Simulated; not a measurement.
Program: an electronic-structure code. Geometries: PBE0-D4/def2-TZVP. ΔE: electronic, gas phase. CCSD(T)/CBS adds triple-zeta CCSD(T) − MP2 to the extrapolated MP2 energy (def2 sets, frozen cores). This one scheme is used for every species. Functionals use def2-TZVPP. One conformer a species, not always the lowest.

`CCCO[SiH3]` + `BO` → `BOCCC` + `O[SiH3]`  (substitution at a C–O bond)

```tsv
level	ΔE (eV)
r2SCAN-D4	-0.05
CCSD(T)/def2-TZVPP	-0.05
```

Question: What does CCSD(T)/CBS give? (Best estimate.)

Answer: the program gave: -0.06 eV. The listed levels differ from it by 0.01, 0.01 eV.

Largest T1 diagnostic among the species: 0.014.

CCSD(T)/CBS has its own doubt, a few kJ/mol and more with outer-core shells, so smaller differences from it don't rank the levels.

Wall times of runs on species here: CCSD(T)/def2-TZVPP single point (4 runs), 2.5 s to 12 min each. They ran on 2 to 4 threads of Arm Neoverse V2 (where recorded). Some shared hosts; development build.
